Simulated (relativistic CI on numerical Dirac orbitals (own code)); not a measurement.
## Energy levels of Mc⁴⁸⁺

Calculated at this level of theory: Dirac-Coulomb-Breit CI, KLI orbitals optimised for each configuration, model QED, unscaled Slater integrals (own radial code, finite nucleus).

Configuration list (outside the closed core [Kr] 4d10): 4f14 5s2 5p5, 4f14 5s2 5p4 5d, 4f14 5s 5p6, 4f14 5s2 5p4 5f, 4f14 5s 5p5 5d, 4f14 5s2 5p4 5g, 4f14 5s 5p5 5f, 4f14 5s2 5p3 5d 5f, 4f14 5s 5p5 5g, 4f14 5s2 5p4 6s, 4f13 5s2 5p6, 4f14 5s 5p4 5d2. Double excitations out of closed p, d and f shells are left out; levels of such configurations are missing from the list, as are those of other unlisted configurations, and high levels can miss mixing partners.

The lowest level is 4f14 5s2 5p5 2P°_3/2, with 100 % of that term; Hund's rules for 4f14 5s2 5p5 give 2P° with J = 3/2, in agreement.

```csv
No.,Configuration,Term,J,E (Ry),%,Next component (%),Landé g
1,4f14 5s2 5p5,2P°,3/2,0.0000,100,,1.328
2,5p4(3P) 5d,4D,3/2,12.6456,33,33 2D,1.188
3,5p4(3P) 5d,4D,5/2,12.8869,35,26 2F,1.167
4,5p4(3P) 5d,4P,1/2,12.9099,51,27 2P,1.740
5,5p4(3P) 5d,2F,7/2,12.9901,37,29 2G,1.106
6,5p4(1S) 5d,2D,3/2,13.6406,67,18 4F,0.827
7,5p4(1D) 5d,2F,7/2,16.4166,49,41 4D,1.249
8,5p4(3P) 5d,4F,9/2,16.4895,67,32 2G,1.256
9,5p4(3P) 5d,2P,1/2,16.8234,60,22 2S,1.157
10,5p4(1S) 5d,2D,5/2,17.4098,55,21 4P,1.209
11,5p4(3P) 5d,2P,3/2,17.8529,44,32 2D,1.211
12,5p4(3P) 5d,2D,5/2,18.1537,63,17 4D,1.192
13,4f14 5s2 5p5,2P°,1/2,23.2409,100,,0.656
14,4f14 5s 5p6,2S,1/2,32.3731,92,3 4f14 5s2 5p4 5d 2S,1.995
15,5p4(1D) 5f,2F°,5/2,33.2441,42,39 4F°,1.000
16,5p4(1D) 5f,2D°,3/2,33.3594,39,37 4D°,0.870
17,5p4(3P) 5f,4F°,7/2,33.4773,38,25 2G°,1.099
18,5p4(3P) 5f,4D°,1/2,33.5620,67,33 2P°,0.216
19,5p4(3P) 5f,2G°,9/2,33.5912,37,30 2H°,1.073
20,5p4(1S) 5f,2F°,5/2,34.2062,60,16 4G°,0.916
21,5p4(1D) 5f,2G°,9/2,34.3951,50,39 4F°,1.191
22,5p4(3P) 5f,4G°,11/2,34.4689,67,33 2H°,1.208
23,5p4(3P) 5f,2D°,3/2,34.7650,48,31 2P°,1.032
24,5p4(3P) 5f,2F°,7/2,35.0481,59,19 2G°,1.125
25,5p4(3P) 5f,2D°,5/2,35.1872,48,32 2F°,1.076
26,5p4(1S) 5f,2F°,7/2,35.3603,65,14 4D°,1.143
27,5p4(3P) 5d,4D,1/2,35.5753,81,15 2P,0.176
28,5p4(3P) 5d,4F,3/2,35.9204,35,31 4D,0.922
29,5p4(3P) 5d,4F,5/2,36.1296,50,37 2F,0.983
30,5p4(1D) 5d,2G,7/2,36.2020,59,24 2F,1.005
31,5p4(3P) 5d,2D,5/2,37.1953,43,30 2F,1.128
32,5p4(1D) 5d,2P,1/2,37.2105,32,31 2S,1.768
33,5p4(1D) 5d,2P,3/2,37.2445,38,30 2D,1.216
34,5p4(3P) 5d,4D,7/2,39.4902,46,37 4F,1.306
35,5p4(3P) 5d,2P,3/2,39.7353,51,20 4P,1.301
36,5p4(3P) 5d,2F,5/2,39.8627,46,18 2D,1.120
37,5p4(1D) 5d,2G,9/2,39.8684,67,32 4F,1.178
38,5p4(1D) 5d,2D,5/2,40.0580,49,34 4P,1.281
39,5p4(1D) 5d,2F,7/2,40.3110,73,15 4F,1.149
40,5p4(3P) 5d,2D,3/2,41.5022,64,16 2P,0.891
41,5p4(3P) 5d,2P,1/2,41.7558,63,32 2S,1.141
42,5p4(3P) 6s,4P,5/2,41.9118,67,32 2D,1.465
43,5p4(3P) 6s,2P,3/2,42.1522,56,33 2D,1.199
44,5p4(1S) 6s,2S,1/2,42.6613,65,23 4P,1.992
45,4f14 5s 5p5 5d,4P°,1/2,44.9546,89,8 4D°,2.385
```

Energies count from the lowest computed level; ° marks odd parity. Percentages are summed over parent terms; the parents shown are those of the largest component, closed shells are left out there.

The mean weight of the leading LS term, summed over parents, in these 45 levels is 57 %, and that of the leading jj configuration (from the same eigenvectors) 98 %, so jj coupling describes them better and the LS labels are nominal.

At this charge energies of transitions that change n are usually good to better than 1 %, and those within a shell (Δn = 0) to a few per cent.

LS names give the leading component of a level, which can be under half, so a name can repeat, a term be missing and a line seem to break the LS rules.

Timing: the calculation behind this needed 1.6 s of wall time on one thread of Arm Neoverse N1. The host was shared with other jobs, which can slow a run.
